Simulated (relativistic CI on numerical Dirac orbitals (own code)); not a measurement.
Level scheme of Fm⁹⁸⁺

Calculated at this level of theory: Dirac-Coulomb-Breit CI, orbitals from a KLI potential per configuration, model QED, unscaled Slater integrals (own radial code, finite nucleus).

Configuration list: 1s², 1s2s, 1s2p, 1s3s, 1s3p, 1s3d, 1s4s, 1s4p, 1s4d, 1s4f, 1s5s, 1s5p, 1s5d, 1s5f, 1s5g, 1s6s, 1s6p, 1s6d, 2s². Levels of other configurations are missing.

| No. | Configuration | Term | J | E (eV) | % | Landé g |
| --- | --- | --- | --- | --- | --- | --- |
| 1 | 1s² | ¹S | 0 | 0 | 100 |  |
| 2 | 1s2s | ³S | 1 | 116856 | 100 | 1.739 |
| 3 | 1s2p | ³P° | 1 | 116997 | 67 | 1.071 |
| 4 | 1s2p | ³P° | 0 | 117160 | 100 |  |
| 5 | 1s2s | ¹S | 0 | 117183 | 100 |  |
| 6 | 1s2p | ³P° | 2 | 123631 | 100 | 1.342 |
| 7 | 1s2p | ¹P° | 1 | 123701 | 67 | 1.181 |
| 8 | 1s3s | ³S | 1 | 140629 | 100 | 1.770 |
| 9 | 1s3p | ³P° | 1 | 140662 | 67 | 1.102 |
| 10 | 1s3p | ³P° | 0 | 140703 | 100 |  |
| 11 | 1s3s | ¹S | 0 | 140714 | 100 |  |
| 12 | 1s3p | ³P° | 2 | 142642 | 100 | 1.372 |
| 13 | 1s3d | ³D | 2 | 142648 | 60 | 0.971 |
| 14 | 1s3d | ³D | 1 | 142659 | 100 | 0.563 |
| 15 | 1s3p | ¹P° | 1 | 142664 | 67 | 1.230 |
| 16 | 1s3d | ³D | 3 | 143123 | 100 | 1.239 |
| 17 | 1s3d | ¹D | 2 | 143129 | 60 | 1.102 |
| 18 | 1s4s | ³S | 1 | 148624 | 100 | 1.780 |
| 19 | 1s4p | ³P° | 1 | 148636 | 67 | 1.113 |
| 20 | 1s4p | ³P° | 0 | 148652 | 100 |  |
| 21 | 1s4s | ¹S | 0 | 148658 | 100 |  |
| 22 | 1s4p | ³P° | 2 | 149458 | 100 | 1.383 |
| 23 | 1s4d | ³D | 2 | 149461 | 60 | 0.982 |
| 24 | 1s4d | ³D | 1 | 149466 | 100 | 0.581 |
| 25 | 1s4p | ¹P° | 1 | 149468 | 67 | 1.248 |
| 26 | 1s4f | ³F° | 3 | 149664 | 57 | 0.964 |
| 27 | 1s4d | ³D | 3 | 149664 | 100 | 1.250 |
| 28 | 1s4f | ³F° | 2 | 149665 | 100 | 0.716 |
| 29 | 1s4d | ¹D | 2 | 149666 | 60 | 1.117 |
| 30 | 1s4f | ³F° | 4 | 149759 | 100 | 1.184 |

Energies count from the lowest computed level; ° marks odd parity.

The mean weight of the leading LS term, summed over parents, in these 30 levels is 87 %, and that of the leading jj configuration (from the same eigenvectors) 100 %, so jj coupling describes them better and the LS labels are nominal.

At this charge energies of transitions that change n are usually good to better than 1 %, and those within a shell (Δn = 0) to a few per cent.

LS names give the leading component of a level, which can be under half, so a name can repeat, a term be missing and a line seem to break the LS rules.

A run of the calculation behind this took 1.9 s on one thread (processor not recorded).
